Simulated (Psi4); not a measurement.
Intended: H$_{4}$BN, charge +1, doublet, at a GFN2-xTB geometry (a state made from the parent by changing its charge; the spin is typed, not shown lowest), B3LYP/cc-pVDZ (Psi4).

The Psi4 input:
```
memory 2 GB

molecule {
1 2
B 
N  1 1.333904
H  1 1.188199 2 128.226700
H  1 1.188199 3 103.546601 2 -180.000000
H  2 1.020526 1 125.369143 4 -22.075799
H  2 1.020526 5 109.261715 1 180.000000
}

set {
  basis cc-pvdz
  reference uks
  basis_set df
}

energy('b3lyp')
print_variables()
```

What the program printed (banner, timings and long lists left out):

```
Error: option BASIS_SET is not contained in the list of available options.

Error: option BASIS_SET is not contained in the list of available options.

Did you mean?

Did you mean?

Traceback (most recent call last):
  File "psi4", line 375, in <module>
  File "<string>", line 27, in <module>

RuntimeError:
Fatal Error: BASIS_SET is not a valid option.
The most recent 5 function calls were:

psi::PsiException::PsiException(std::__cxx11::basic_string<char, std::char_traits<char>, std::allocator<char> >, char const*, int)

Printing out the relevant lines from the Psithon --> Python processed input file:
    H  2 1.020526 5 109.261715 1 180.000000
    """)
    core.IO.set_default_namespace("")
    core.set_global_option("BASIS", "cc-pvdz")
    core.set_global_option("REFERENCE", "uks")
--> core.set_global_option("BASIS_SET", "df")
    energy('b3lyp')
    print_variables()

!----------------------------------------------------------------------------------!
!                                                                                  !
! Fatal Error: BASIS_SET is not a valid option.                                    !
! The most recent 5 function calls were:                                           !
! psi::PsiException::PsiException(std::__cxx11::basic_string<char,                 !
!     std::char_traits<char>, std::allocator<char> >, char const*, int)            !
!                                                                                  !
!----------------------------------------------------------------------------------!
```

### Question
What went wrong, and how is it mended?

### Answer
An option was typed that Psi4 doesn't have. The program stops before any SCF cycle: `Fatal Error: BASIS_SET is not a valid option.`. Mend: drop it, or use the name from the manual with a value that fits.
```diff
   reference uks
-  basis_set df
 }
```
The mended run converges to -81.64724 Eh.
